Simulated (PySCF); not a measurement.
# Checking a proposed structure

A compound C$_{3}$H$_{9}$FO$_{2}$Si$_{2}$ gives the data below (simulated from a calculation) and was assigned the structure `F/C=C\O[SiH2]OC[SiH3]`.

¹³C{¹H} NMR (computed): δ 190.4 (C), 50.4 (CH3), -11.6 (CH3).

¹H NMR (400 MHz, computed): δ 5.50 (m, 1H), 4.11 (s, 3H), 4.04 (m, 1H), 4.03 (m, 1H), 0.26 (m, 3H).

Computational details: PBE0/pcSseg-1 with gauge-including orbitals, geometry: GFN2-xTB, in PySCF (one conformer, non-relativistic Hamiltonian, fast rotation and ring inversion assumed for equivalent nuclei, no solvent model).

References, each an isolated molecule treated in the same way: ¹H and ¹³C vs TMS.

Question: Compare with the shifts computed for the proposed structure, pairing carbons in order of shift.

Answer: Atoms are numbered as in `[F:1]/[CH:2]=[CH:3]\[O:4][SiH2:5][O:6][CH2:7][SiH3:8]`. Each H is labelled by its parent atom.

| atom | computed for proposal | given list | difference |
| --- | --- | --- | --- |
| C2 | 142.6 | 190.4 | -47.8 |
| C3 | 132.9 | 50.4 | +82.5 |
| C7 | 49.1 | -11.6 | +60.7 |

The rms difference is 65.3 ppm and the largest +82.5 ppm at C3 (alkene carbon bearing oxygen). The carbon types in order of shift don't match either: CH, CH, CH2 for the proposal against C, CH3, CH3 in the data. The proposal doesn't fit.

Question: Which isomer fits?

Answer: SMILES C(OC)(=O)[Si@H](F)[SiH2]C.

- Carbon types of the structure: 1 × C, 2 × CH3, leaving 3 H on heteroatoms.
- δC 190.4: carbonyl carbon.
- δC -11.6: methyl carbon bonded to Si; an electropositive neighbour leaves it electron-rich and shielded.
- δH 4.11: hydrogen on a methyl carbon bonded to O; its carbon carries O, an electronegative neighbour.
- δH 0.26: hydrogen on a methyl carbon bonded to Si; an electropositive neighbour shields it, as in TMS itself.

Other isomers checked: F/C=C\O[SiH2]CO[SiH3] (rms 68.0 ppm).

The shifts were computed for this structure.

Splittings by ¹⁹F in the carbon and heteronuclear signals aren't shown, as no couplings were computed. Shifts are as computed. Against solution values, carbons near 30 ppm lie about +3 ppm off and those near 130 ppm about +5 ppm. Of 1211 compounds with measured shifts, 218 miss one by over three times the rms of a fit or turn the order of signals round; such compounds aren't used in these exercises. Multiplicities follow the n + 1 count of equivalent neighbours, as no J values were calculated; m marks all less simple cases, F and P coupling included.

Cost: 3 timed runs behind this (PBE0/pcSseg-1 NMR shielding; inputs of 17 atoms) needed 25 to 72 s of wall time each, on one thread of AMD EPYC 9R45 or Arm Neoverse N1. The hosts were shared, so the times are rough.
